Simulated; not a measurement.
Problem. Species: neutral moscovium. Configuration: [Rn] 5f14 6d10 7s2 7p3 (a chosen configuration; the ground configuration is not known). Calculated with a radial shooting solver on a logarithmic mesh with Libxc functionals: scalar-relativistic Kohn-Sham, r2SCAN, spin-polarised, spherical densities, finite nucleus; open shells are filled with parallel spins first (spin-orbit coupling, left out, can overturn this in heavy ions); meta-GGA in the generalised Kohn-Sham scheme; Fermi nuclear charge, rms radius 6.1 fm (estimated from 0.836 A^(1/3) + 0.57 fm). Some entries of the table are withheld. Estimate them.

orbital  occ.  eigenvalue (hartree)  <1/r> (bohr^-1)
1s up       1             -7609.175            201.3
1s down     1             -7609.174            201.3
2s up       1             -1572.313            47.51
2s down     1             -1572.313            47.51
2p up       3             -1156.862            32.57
2p down     3             -1156.862            32.57
3s up       1             -425.1769            16.78
3s down     1             -425.1765            16.78
3p up       3             -314.5845            12.77
3p down     3             -314.5841            12.77
3d up       5             -251.1068            11.41
3d down     5             -251.1064            11.41
4s up       1             -123.6696            7.300
4s down     1             -123.6688            7.300
4p up       3             -87.88609            5.832
4p down     3             -87.88541            5.832
4d up       5             -63.67034            5.194
4d down     5             -63.66960            5.194
4f up       7             -41.73787            4.817
4f down     7             -41.73715            4.817
5s up       1             -33.14231            3.450
5s down     1             -33.14019            3.449
5p up       3             -21.23985            2.789
5p down     3             -21.23832            2.789
5d up       5             -12.30547            2.392
5d down     5             -12.30370            2.392
6s up       1              -6.55998            1.602
6s down     1              -6.55480            1.601
5f up       7              -4.16576            1.973
5f down     7              -4.16319            1.973
6p up       3              -3.21591            1.225
6p down     3              -3.21467            1.225
6d up       5                   (1)           0.8770
6d down     5                   (2)           0.8881
7s up       1              -0.71569           0.6162
7s down     1              -0.66065           0.6431
7p up       3              -0.18879           0.3908

Solution. 
(1) 6d up eigenvalue (hartree): -0.81733
(2) 6d down eigenvalue (hartree): -0.80688

Time and hardware: the calculation behind this took 0.35 s on one thread (processor not recorded).
